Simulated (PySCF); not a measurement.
Mean harmonic wavenumber (cm⁻¹) of eight halogen compounds: PBE-D3(BJ) beside PBE0-D3(BJ), computed with PySCF for isolated molecules in the bases named; differences from unrounded values. The eight are the first of their class met in an unordered collection, after screening for sound electronic states; none was chosen by its value. Each level has its own optimised geometry.

```tsv
molecule	basis	PBE0-D3(BJ)
1-chloro-1-fluorocyclobutane (C₄H₆ClF), SMILES FC1(Cl)CCC1	def2-SVP	1377
C₂H₂Cl₂F₂, SMILES FC(C(Cl)Cl)F	def2-SVP	1053
C4H7F, SMILES FC1(C)CC1	def2-SVP	1486
C₅H₅Cl, SMILES C(Cl)(C#CC)=C	def2-SVP	1310
CBr2F2, SMILES FC(F)(Br)Br	def2-SVP	599
SeCl4, SMILES Cl[Se](Cl)(Cl)Cl	def2-SVP	242
C3H3F3, SMILES F[C@H]1[C@H](F)[C@H]1F	def2-SVP	1229
Se(F)(Et) (C2H5FSe), SMILES CC[Se]F	def2-SVP	1417
```

Question: Estimate the PBE-D3(BJ) values and say how PBE-D3(BJ) differs from PBE0-D3(BJ) over the set. (An estimate is asked for; the answer gives what the named calculation found.)

Answer: 
```
molecule                                                    PBE-D3(BJ)  difference
----------------------------------------------------------  ----------  ----------
1-chloro-1-fluorocyclobutane (C₄H₆ClF), SMILES FC1(Cl)CCC1        1328         -49
C₂H₂Cl₂F₂, SMILES FC(C(Cl)Cl)F                                    1005         -48
C4H7F, SMILES FC1(C)CC1                                           1435         -51
C₅H₅Cl, SMILES C(Cl)(C#CC)=C                                      1263         -47
CBr2F2, SMILES FC(F)(Br)Br                                         563         -36
SeCl4, SMILES Cl[Se](Cl)(Cl)Cl                                     212         -30
C3H3F3, SMILES F[C@H]1[C@H](F)[C@H]1F                             1175         -54
Se(F)(Et) (C2H5FSe), SMILES CC[Se]F                               1369         -48
```
PBE-D3(BJ) lies below PBE0-D3(BJ) in 8 and above it in 0 of the eight; the mean signed difference is -45 and the largest -54 cm⁻¹.
